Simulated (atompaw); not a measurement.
# hafnium: PAW (atompaw) pseudisation with PBE, scalar-relativistic reference atom.

The input file (atompaw 4.2.0.5):

```
Hf 72
GGA-PBE scalarrelativistic loggrid 2001 logderivrange -7 5 301
6 6 5 4 0 0
6 1 0
5 2 3
4 3 13
0 0 0
c
c
c
c
v
v
c
c
c
v
v
c
c
v
v
3
2.80 2.05 2.20 2.60
n
n
y
0.9
n
y
1.25
n
custom rrkj gramschmidtortho sinc
4 0.5 troulliermartins
1.50
1.75
1.50
2.80
2.80
2.80
0.90
0.90
PWSCFOUT
UPFDX 0.0125d0 UPFXMIN -7.d0 UPFZMESH 72.d0
END
```

Command:

```bash
atompaw < Hf.input > Hf.log
```

Resulting log (summary file):

```
[... start of the log left out ...]
         rc =    2.8062996073367499
        irc =         1510
   rc_shape =    2.0503142737499269
    rc_vloc =    2.2101274777458118
    rc_core =    2.6033793454503096
   Vloc: Norm-conserving Troullier-Martins with l= 4;e=   5.0000E-01
   Projector type: RRKJ pseudization + Gram-Schmidt ortho.
   Sinc^2 compensation charge shape zeroed at   2.0503E+00

 Number of basis functions     8
 No.   n  nodes  l      Energy         Cp coeff         Occ
  1    5    4    0   -0.5221587E+01  0.1000000E+01  0.2000000E+01
  2    6    5    0   -0.3920492E+00  0.7016343E-01  0.2000000E+01
  3    5    3    1   -0.2839367E+01  0.1000000E+01  0.6000000E+01
  4    6    4    1   -0.1019281E+00  0.7977627E+00  0.0000000E+00
  5    5    2    2   -0.2725574E+00  0.1000000E+01  0.3000000E+01
  6  999    3    2    0.9000000E+00  0.1225256E+02  0.0000000E+00
  7    4    0    3   -0.1809639E+01  0.1000000E+01  0.1300000E+02
  8  999    1    3    0.1250000E+01  0.3603540E-01  0.0000000E+00

 Eigenvalues of overlap operator (in the basis of projectors):
    1       -1.11380696E+03
    2        1.45822775E-01
    3        3.23497955E-01
    4        4.20558133E-01
    5        1.29580742E+00
    6        3.28993953E+00
    7        1.22638389E+02
    8        4.18547101E+02

The overlap operator has at least one negative eigenvalue!
It might be not positive definite...
Program is stopping.
This probably means that your projectors are too similar
or that your PAW basis is incomplete.
Advice: try to change your input parameters (f.i. : reference energies).
```

The run stopped because the overlap operator built from these waves and projectors is not positive definite.

The run took about 15 s on one core of a shared server CPU.
